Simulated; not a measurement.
Task: All-electron atom: U5+ in [Rn] 5f1 (the NIST ground configuration). Method: Dirac Kohn-Sham, PBE, spin-unpolarised, spherical densities, finite nucleus; open shells are shared between the two j in proportion to 2j + 1; Fermi nuclear charge, rms radius 5.8571 fm; computed with a radial shooting solver on a logarithmic mesh with Libxc functionals.

Spin-orbit splittings of the eigenvalues, e(l+1/2) - e(l-1/2), with zeta = 2 splitting/(2l+1) and mean radii in bohr:

shell  occ.  splitting (eV)  zeta (eV)  <r> j=l-1/2  <r> j=l+1/2
2p        6            3827       2551      0.04577      0.05599
3p        6               ?          ?       0.1382       0.1566
3d       10           178.9      71.57       0.1351       0.1405
4p        6           229.9      153.3       0.3183       0.3548
4d       10           42.30      16.92       0.3516       0.3625
4f       14           11.02      3.150       0.3519       0.3573
5p        6           54.64      36.43       0.6935       0.7712
5d       10           8.219      3.287       0.8606       0.8873
5f        1           1.074     0.3070        1.253        1.274
6p        6           10.68      7.119        1.553        1.728

Estimate the 3p splitting.

Result: 881.6 eV (zeta = 587.7 eV).

The run behind this needed 0.17 s on one thread (processor not recorded).
